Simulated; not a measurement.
Reactions of CH6SSeSi (`CS[SiH2][SeH]`).

Calculated with an electronic-structure code (gas phase, PBE0-D4/def2-TZVP geometries, no zero-point term in ΔE). CBS: MP2 limit from def2 TZ/QZ plus the TZ coupled-cluster correction, frozen cores. This one scheme is used for every species. Double bonds are as drawn, so ΔE can hold a change between cis and trans. DFT in def2-TZVPP. def2 core potentials past Kr. For Ga, Ge, Se, Sn outer-core shells are correlated without core-valence functions, which leaves a few kJ/mol of doubt a bond. Scalar relativity is left out up to krypton. One conformer a species, not always the lowest.

| reaction | CCSD(T)/CBS(def2) (kJ/mol) |
| --- | --- |
| `CS[SiH2][SeH]` → H₂Se + `CS[SiH]` | 224 |
| `CS[SiH2][SeH]` + `NB[S][GeH3]` → `NB[SiH2][SeH]` + `CS[S][GeH3]` | 165 |
| `CS[SiH2][SeH]` + `CC(C)BS` → `SB[SiH2][SeH]` + `CSC(C)C` | ? |
| `CS[SiH2][SeH]` + PH₃ → `P[SeH]` + `CS[SiH3]` | ? |
| `CS[SiH2][SeH]` + H₂S → `CS[SiH2]S` + H₂Se | ? |
| `CS[SiH2][SeH]` → `C[SiH](S)[SeH]` | -60 |
| `CS[SiH2][SeH]` + `[SiH3][SnH2][SH]` → `[SH][SnH2][SeH]` + `CS[SiH2][SiH3]` | 12 |
| `CS[SiH2][SeH]` + `CO/C=C/O` → `CO/C=C\[SeH]` + `CS[SiH2]O` | -79 |
| `CS[SiH2][SeH]` + `[OH][GaH][GeH3]` → `CS[SiH2][GeH3]` + `[OH][GaH][SeH]` | -20 |
| `CS[SiH2][SeH]` + `[SH][Ge][SH]` → `C[S][Ge][SH]` + `S[SiH2][SeH]` | 1 |

**Question.** Fill in the missing values. (Estimate.)

**Answer.** The program gave: `CS[SiH2][SeH]` + `CC(C)BS` → `SB[SiH2][SeH]` + `CSC(C)C`: +102.0 kJ/mol; `CS[SiH2][SeH]` + PH₃ → `P[SeH]` + `CS[SiH3]`: +53.7 kJ/mol; `CS[SiH2][SeH]` + H₂S → `CS[SiH2]S` + H₂Se: +2.4 kJ/mol.

Largest T1 diagnostic: 0.016, for `CS[SiH]`.

Wall-clock times of runs on species here (3 to 15 atoms): PBE0-D4/def2-TZVPP single point (27 runs), 0.25 to 6 s each; PBE0-D4/def2-TZVP vibrational analysis (19 runs), 2.9 s to 5.4 min each. They ran on 2 to 4 threads of various AMD EPYC, Arm Neoverse and Intel Xeon processors (where recorded). Some hosts were shared, and the program was a development build.
